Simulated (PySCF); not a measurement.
# Finite-field polarisability of Ne⁺ (neon, charge +1)

[He] 2s2 2p5, 2P determinant. Calculation: PySCF 2.14, in aug-cc-pVTZ with one added diffuse shell each of s, p, d, f type (6s5p4d3f, 62 functions); the non-relativistic Hamiltonian (point nucleus). Frozen: 1s2. Energy changes in a uniform field (μhartree):

```
axis  F (au)        HF       MP2      CCSD   CCSD(T)
   x   0.012   -94.862   -99.079   -98.746   -99.145
   x   0.024  -379.487  -396.366  -395.035  -396.635
   y   0.013  -102.633  -108.764  -108.497  -109.106
   y   0.026  -410.653  -435.209  -434.140  -436.578
```

By symmetry the remaining axis equals y.

(1) Derive α along x at CCSD(T) from the two fields.

(2) And the mean polarisability at each level?

## Answers

(1) With ΔE = −αF²/2 − γF⁴/24, α = −(16 ΔE(F) − ΔE(2F))/(6F²) = 1.377 bohr³.

(2) The components xx, yy, zz at CCSD(T) are 1.377, 1.291, 1.291, the third axis being equal by symmetry to one of the two computed. Means: HF 1.249, MP2 1.317, CCSD 1.313, CCSD(T) 1.320 bohr³.
